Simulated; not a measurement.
Born–Oppenheimer molecular dynamics of BClH$_{5}$OP (9 atoms, charge 0, multiplicity 1). It starts at the highest image of a converged band. Of that band: The profile has 2 maxima (images 4, 6) with wells between them (image 5): this band takes more than one step, which may be the mechanism or a detour left from its start path. Neighbouring images differ by up to 2.0 eV, so the band resolves the path poorly. A vibrational analysis at the climbing image gives one clearly imaginary mode, 726i cm⁻¹: a first-order saddle point.

The calculation used an electronic-structure code, RKS revPBE/6-31G*.

- ensemble: NVE (velocity Verlet)
- time step: 0.5 fs
- steps asked: 200
- starting velocities drawn for: 300 K
- seed: 4647

First frame:

```xyz
9
Properties=species:S:1:pos:R:3
B 0.239 0.351 0.211
Cl -0.554 -0.683 2.040
O 1.541 -0.029 -0.011
H 1.566 -0.867 -0.517
H -0.710 0.215 -0.510
P 0.233 2.413 1.074
H 1.604 2.423 0.682
H -0.320 2.734 -0.203
H -0.159 0.859 1.628
```

**Question.** What does the run give?

**Answer.** The run went to its last step.

```json
{"steps done": "200", "time covered": "100 fs", "mean temperature over the second half": "971 K", "spread of the potential energy over the second half": "8.2 meV per atom", "mean potential energy of the second half above the start": "-67.4 meV per atom"}
```

The conserved energy stayed within 0.097 meV per atom of its start (net change 0.064 meV per atom), so the integration is sound. The kinetic energy rose, since the run started high on the potential surface and went downhill. It ends in pieces (BH4OP + ClH), so much of that is their flight and rotation, not heat. A run of 0.1 ps of so small a system gives no equilibrium averages. The orbitals stay closed-shell, which can raise the energy where a bond breaks towards radicals; this wasn't checked here.

**Question.** What happens to the structure?

**Answer.** Between its relaxed ends the band would form B1–P6, Cl2–H9 and break B1–Cl2, P6–H9. These pairs go: B1–P6 2.23 → 1.95 Å, Cl2–H9 1.64 → 1.24 Å, B1–Cl2 2.25 → 4.12 Å, P6–H9 1.70 → 5.17 Å. In the last frame they stand as after the step (other bonds may differ from the relaxed reactants and products). It ends as BH4OP + ClH. Pairs count as bonded within 1.25 times the sum of covalent radii (0.12 Å more for H–H). The details hang on the random start.

**Question.** How do temperature and energy run in time?

**Answer.** 
```csv
time (fs),T (K),potential energy less start (eV),conserved less start (meV/atom)
0,300,0.000,0.00
5,158,0.129,0.04
10,113,0.170,0.06
15,194,0.096,0.04
20,218,0.075,0.04
25,323,-0.020,0.02
30,523,-0.202,0.01
35,763,-0.419,0.06
40,1052,-0.680,0.01
45,976,-0.612,0.01
50,998,-0.632,-0.03
55,919,-0.560,-0.02
60,801,-0.453,0.07
65,961,-0.598,0.07
70,961,-0.597,0.06
75,1031,-0.661,0.00
80,1079,-0.705,-0.01
85,1090,-0.715,-0.03
90,1018,-0.649,-0.03
95,843,-0.491,0.08
100,1020,-0.651,0.06
```

Time of the run: 13 min on 1 thread of Arm Neoverse N1 (shared host), peak memory 0.12 GiB.
